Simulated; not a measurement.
Results of a calculation; reference values are marked as such.
Polarisability of the plutonium ion Pu+, [Rn] 5f6 7s1, at imaginary frequency. Level of theory: scalar-relativistic Kohn-Sham, PBE, spin-unpolarised, spherical densities, finite nucleus; Fermi nuclear charge, rms radius 5.8948 fm (a radial shooting solver on a logarithmic mesh with Libxc functionals). Response by self-consistent Sternheimer equations with the Hartree and adiabatic LDA kernel, the relativistic mass of each level held fixed and spin-orbit coupling left out.

| w (hartree) | alpha1(iw) (bohr^3) |
|---|---|
| 0.00266 | 65.85 |
| 0.0143 | 65.27 |
| 0.0360 | 62.33 |
| 0.0697 | 54.89 |
| 0.118 | 43.18 |
| 0.186 | 30.81 |
| 0.280 | 21.18 |
| 0.413 | 14.77 |
| 0.605 | 10.50 |
| 0.892 | 7.348 |
| 1.35 | 4.804 |
| 2.12 | 2.796 |
| 3.59 | 1.376 |
| 6.94 | 0.5131 |
| 17.5 | 0.1145 |

Static values: alpha1 = 65.87 bohr^3 (9.761 angstrom^3; uncoupled 151.1).

Time and hardware: the calculation behind this took 3.4 s of wall time on one thread (processor not recorded).
